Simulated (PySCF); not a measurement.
**Ionising KAt**

RHF-MP2; K def2-SVP, At def2-SVP with ECP60; scalar-relativistic core potentials (PySCF 2.14). Neutral (RHF): singlet (closed shell), Re = 3.211 Å, ωe = 163 cm⁻¹, De = 3.04 eV.

KAt⁺ (UHF): doublet (π ↑), Re = 3.783 Å, ωe = 72.4 cm⁻¹. The energies at the minima are -860.67665 hartree for KAt and -860.42471 for KAt⁺.

**Question.** Work out the adiabatic ionisation energy, without and with harmonic zero-point energies (1 hartree = 27.2114 eV, 1 eV = 8065.5 cm⁻¹), and the change of the bond length.

**Answer.** At MP2: 0.25194 hartree = 6.856 eV between the minima; the zero-point term (72.4 − 163.0)/2 cm⁻¹ = -0.006 eV makes it 6.850 eV. Re changes by +57.2 pm against the neutral. The electron leaves a π orbital, and the ion is left as a loose complex of an ion and an atom.

Correlated steps freeze 9 core orbitals. Correlated levels converge slowly with the basis: in double zeta they bind strong bonds too weakly, by up to about 1 eV, and carry superposition errors of some tenths. Spin–orbit coupling is left out, which matters for elements this heavy, above all for dissociation energies. Where the molecule has an RHF reference, its open-shell atoms are computed with UHF. States were picked by a PBE0 search and need not be the measured ground states.

Neutral and ion stand on different kinds of reference determinant, which adds to the error of the difference.
